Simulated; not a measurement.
Reactions of `C=C(C)[TeH]`.

Isolated molecules relaxed with PBE0-D4/def2-TZVP; ΔE leaves out vibrations. CBS: MP2 limit from def2 TZ/QZ plus the TZ coupled-cluster correction, frozen cores. This one scheme is used for every species. Double bonds are as drawn, so ΔE can hold a change between cis and trans. Functionals use def2-TZVPP. B3LYP here is the variant with VWN-RPA as its local correlation; programs differ in this. def2 core potentials past Kr. For Te outer-core shells are correlated without core-valence functions, which leaves a few kJ/mol of doubt a bond. One conformer a species, not always the lowest. Close contacts that the SMILES don't draw, and that count in the energies: H···Al 2.00 Å in `N[SiH2][AlH][S][SiH3]`.

| reaction | CCSD(T)/CBS(def2) (kJ/mol) |
| --- | --- |
| `C=C(C)[TeH]` + `C/C=N/CF` → `C/C=N\C[TeH]` + `C=C(C)F` | ? |
| `C=C(C)[TeH]` + `C=CC(O)=S` → `OC(=S)[TeH]` + `C=CC(=C)C` | ? |
| `C=C(C)[TeH]` + `N[SiH2][AlH][S][SiH3]` → `N[SiH2][AlH][TeH]` + `C=C(C)S[SiH3]` | ? |
| `C=C(C)[TeH]` + `FCCl` → `FC(Cl)[TeH]` + propene | 25 |
| `C=C(C)[TeH]` + `CC[SiH3]` → `CC([SiH3])[TeH]` + propene | -3 |
| `C=C(C)[TeH]` + `FC([SiH3])[SiH2][SiH3]` → `FC([SiH3])[TeH]` + `C=C(C)[SiH2][SiH3]` | -9 |
| `C=C(C)[TeH]` + `N=CS` → `C=C(C)SC=N` + H₂Te | 4 |
| `C=C(C)[TeH]` + PH₃ → `P[TeH]` + propene | -59 |
| `C=C(C)[TeH]` + trichlorosilane → `Cl[Si](Cl)(Cl)[TeH]` + propene | -83 |
| `C=C(C)[TeH]` + `[SiH3]S` → `S[SiH2][TeH]` + propene | -91 |

Problem. Fill in the missing values. (Estimate.)

Solution. Computed: `C=C(C)[TeH]` + `C/C=N/CF` → `C/C=N\C[TeH]` + `C=C(C)F`: -0.8 kJ/mol; `C=C(C)[TeH]` + `C=CC(O)=S` → `OC(=S)[TeH]` + `C=CC(=C)C`: +23.7 kJ/mol; `C=C(C)[TeH]` + `N[SiH2][AlH][S][SiH3]` → `N[SiH2][AlH][TeH]` + `C=C(C)S[SiH3]`: +14.9 kJ/mol.

Largest T1 diagnostic: 0.018, for `C=CC(O)=S`.

Wall-clock times of runs on species here (3 to 15 atoms): PBE0-D4/def2-TZVPP single point (27 runs), 0.25 to 21 s each on 2 to 4 threads, plus one NVIDIA H100 GPU for one of the runs; CCSD(T)/def2-TZVPP single point (27 runs), 0.75 s to 18 min each on 2 to 4 threads, plus one NVIDIA H100 GPU for one of the runs. They ran on various AMD EPYC, Arm Neoverse and Intel Xeon processors (where recorded). Some hosts and some GPUs were shared with other jobs. The program was a development build.
